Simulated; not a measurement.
Results of a calculation; reference values are marked as such.
Correlation energies from several functionals, in hartree. Species: Cd+ [Kr] 4d10 5s1; Yb+ [Xe] 4f14 6s1; Ra+ [Rn] 7s1. Code: a radial shooting solver on a logarithmic mesh with Libxc functionals. Model: non-relativistic Kohn-Sham, LDA (Slater exchange, Perdew-Wang correlation), spin-polarised, spherical densities, point nucleus. Every spin shell is full or empty, so the densities are truly spherical. Functionals are evaluated on that one density, not self-consistently.

| functional | Cd+ | Yb+ | Ra+ |
|---|---|---|---|
| PW92 | -4.5067 | -7.0709 | -9.1480 |
| VWN5 | -4.5268 | -7.1008 | -9.1842 |
| Chachiyo | -4.4466 | -6.9900 | -9.0515 |
| PBE | -2.5083 | -4.1035 | -5.4042 |
| PBEsol | -2.8391 | -4.6072 | -6.0448 |
| P86 | -2.8390 | -4.6202 | -6.0774 |
| AM05 | -4.1967 | -6.6431 | -8.6322 |
| OP (B88) | -2.3254 | -3.6270 | -4.6432 |
| TPSS | -2.5089 | -4.1014 | -5.3998 |
| SCAN | -2.5063 | -4.1697 | -5.4419 |
| B95 | -3.0494 | -5.0919 | -6.7370 |

Run times: 3 timed runs behind this needed 0.24 to 0.36 s of wall time each, on one thread (processor not recorded).
